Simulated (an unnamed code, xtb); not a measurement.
## Two isomers of C4H2BrFO

Structure a is `Fc1ccc(Br)o1`, a singlet and structure b is `Fc1occc1Br`, a singlet. Both are isolated molecules in the gas phase, relaxed with PBE-D3(BJ)/def2-SVP.

Runs give these differences E(b) − E(a): GFN2-xTB +1.51 kcal/mol; HF/STO-3G +1.49 kcal/mol (at GFN2-xTB geometries); r2SCAN-D4/def2-SVP +0.46 kcal/mol (at GFN2-xTB geometries).

Estimate E(b) − E(a) at the level CCSD(T)/def2-SVP + ΔMP2/def2-TZVPP.

Too close to call at this level: CCSD(T)/def2-SVP + ΔMP2/def2-TZVPP gives E(b) − E(a) = +0.23 kcal/mol.

How the difference moves with the method:

```json
{"level": "GFN2-xTB", "geometry": "GFN2-xTB", "E(b) − E(a) (kcal/mol)": "+1.51", "departure from the last row (kcal/mol)": "+1.28", "job, with rough time for the two": "optimisation"}
{"level": "HF/STO-3G", "geometry": "GFN2-xTB", "E(b) − E(a) (kcal/mol)": "+1.49", "departure from the last row (kcal/mol)": "+1.26", "job, with rough time for the two": "single point, 1.4 s"}
{"level": "r2SCAN-D4/def2-SVP", "geometry": "GFN2-xTB", "E(b) − E(a) (kcal/mol)": "+0.46", "departure from the last row (kcal/mol)": "+0.23", "job, with rough time for the two": "single point, 7.2 s"}
{"level": "PBE-D3(BJ)/def2-SVP", "geometry": "PBE-D3(BJ)/def2-SVP", "E(b) − E(a) (kcal/mol)": "+0.48", "departure from the last row (kcal/mol)": "+0.25", "job, with rough time for the two": "optimisation, 33 s"}
{"level": "HF/def2-SVP", "geometry": "PBE-D3(BJ)/def2-SVP", "E(b) − E(a) (kcal/mol)": "−0.70", "departure from the last row (kcal/mol)": "−0.93", "job, with rough time for the two": "part of the CCSD(T) run"}
{"level": "MP2/def2-SVP", "geometry": "PBE-D3(BJ)/def2-SVP", "E(b) − E(a) (kcal/mol)": "+0.09", "departure from the last row (kcal/mol)": "−0.14", "job, with rough time for the two": "part of the CCSD(T) run"}
{"level": "CCSD(T)/def2-SVP", "geometry": "PBE-D3(BJ)/def2-SVP", "E(b) − E(a) (kcal/mol)": "−0.20", "departure from the last row (kcal/mol)": "−0.43", "job, with rough time for the two": "single point"}
{"level": "CCSD(T)/def2-SVP + ΔMP2/def2-TZVPP", "geometry": "PBE-D3(BJ)/def2-SVP", "E(b) − E(a) (kcal/mol)": "+0.23", "departure from the last row (kcal/mol)": "", "job, with rough time for the two": "single point, 2.3 min"}
```

As drawn, both hold the same kinds of bond in the same numbers.

The largest departure from CCSD(T)/def2-SVP + ΔMP2/def2-TZVPP is that of GFN2-xTB, 1.28 kcal/mol. The last row adds to CCSD(T) the change of the MP2 difference between the two basis sets, here +0.43 kcal/mol.

With thermal terms from frequencies at re-optimised GFN2-xTB minima (ideal gas, soft modes damped towards free rotors, one conformer each, 298.15 K, 1 atm): on the last row, ΔE + ΔZPE = +0.25, ΔH = +0.25, ΔG = +0.23 kcal/mol.

The correlated steps freeze 15 core orbitals; the filled d shell of Br is correlated, in a basis made for valence electrons. Programs: unnamed code, xtb 6.7.1; the last row on 2 threads of Intel(R) Xeon(R) Processor @ 2.70GHz on a shared host.
